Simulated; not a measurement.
Born–Oppenheimer molecular dynamics of AlFH₃NSi (7 atoms, charge 0, multiplicity 1). It starts at the highest image of a converged band. Of that band: Neighbouring images differ by up to 1.3 eV, so the band resolves the path poorly. A vibrational analysis at the climbing image gives one clearly imaginary mode, 1487i cm⁻¹: a first-order saddle point.

Theory: RKS PBE0/def2-SVP.

* ensemble: NVE (velocity Verlet)
* time step: 0.5 fs
* steps asked: 200
* starting velocities drawn for: 100 K
* seed: 11073

First frame:

```xyz
7
Properties=species:S:1:pos:R:3
F -1.668 -1.639 0.424
Si -0.658 -1.059 -0.742
N 0.814 0.042 0.269
Al -0.285 1.263 -0.360
H 0.895 -1.164 -0.543
H 1.498 -0.291 0.940
H -0.534 2.781 -0.033
```

(1) What does the run give?

(2) What happens to the structure?

(3) How do temperature and energy run in time?

Answers

(1) All steps were run.

- steps done: 200
- time covered: 100 fs
- mean temperature over the second half: 1328 K
- spread of the potential energy over the second half: 27.8 meV per atom
- mean potential energy of the second half above the start: -113.7 meV per atom

The conserved energy stayed within 1.2 meV per atom of its start (net change -0.28 meV per atom), so the integration is sound. The system heated up, since it started high on the potential surface and ran downhill. A run of 0.1 ps of so small a system gives no equilibrium averages. The orbitals stay closed-shell, which can raise the energy where a bond breaks towards radicals; this wasn't checked here.

(2) The step under study would form N3–H5 and break Si2–H5. These pairs go: N3–H5 1.46 → 0.93 Å, Si2–H5 1.57 → 2.59 Å. In the last frame they stand as after the step (other bonds may differ from the relaxed reactants and products). It ends as one piece, AlFH3NSi. Pairs count as bonded within 1.25 times the sum of covalent radii (0.12 Å more for H–H). Another seed would give other details.

(3) 
| time (fs) | T (K) | potential energy less start (eV) | conserved less start (meV/atom) |
| --- | --- | --- | --- |
| 0.0 | 100 | 0.000 | 0.00 |
| 3.0 | 99 | 0.001 | 0.05 |
| 6.0 | 242 | -0.091 | 0.10 |
| 9.0 | 811 | -0.461 | -0.26 |
| 12.0 | 850 | -0.481 | 0.59 |
| 15.0 | 1509 | -0.913 | -0.29 |
| 18.0 | 1423 | -0.854 | 0.11 |
| 21.0 | 1946 | -1.196 | -0.45 |
| 24.0 | 1931 | -1.190 | -0.84 |
| 27.0 | 988 | -0.573 | 0.21 |
| 30.0 | 1443 | -0.876 | -1.05 |
| 33.0 | 1056 | -0.623 | -0.72 |
| 36.0 | 651 | -0.355 | 0.19 |
| 39.0 | 988 | -0.577 | -0.45 |
| 42.0 | 871 | -0.495 | 0.45 |
| 45.0 | 1232 | -0.732 | -0.05 |
| 48.0 | 1247 | -0.741 | -0.04 |
| 51.0 | 1196 | -0.706 | 0.30 |
| 54.0 | 1553 | -0.943 | -0.57 |
| 57.0 | 980 | -0.568 | 0.13 |
| 60.0 | 1290 | -0.777 | -1.04 |
| 63.0 | 1129 | -0.671 | -0.91 |
| 66.0 | 826 | -0.469 | 0.04 |
| 69.0 | 1426 | -0.863 | -0.85 |
| 72.0 | 1595 | -0.972 | -0.77 |
| 75.0 | 1509 | -0.912 | -0.16 |
| 78.0 | 1728 | -1.055 | -0.34 |
| 81.0 | 1728 | -1.052 | 0.07 |
| 84.0 | 1761 | -1.076 | -0.33 |
| 87.0 | 1430 | -0.860 | -0.01 |
| 90.0 | 1301 | -0.775 | 0.12 |
| 93.0 | 1199 | -0.713 | -0.28 |
| 96.0 | 905 | -0.520 | 0.09 |
| 99.0 | 976 | -0.566 | -0.02 |

Time of the run: 4.7 min on 1 thread of Intel(R) Xeon(R) 6975P-C (Granite Rapids) (shared host), peak memory 0.16 GiB.
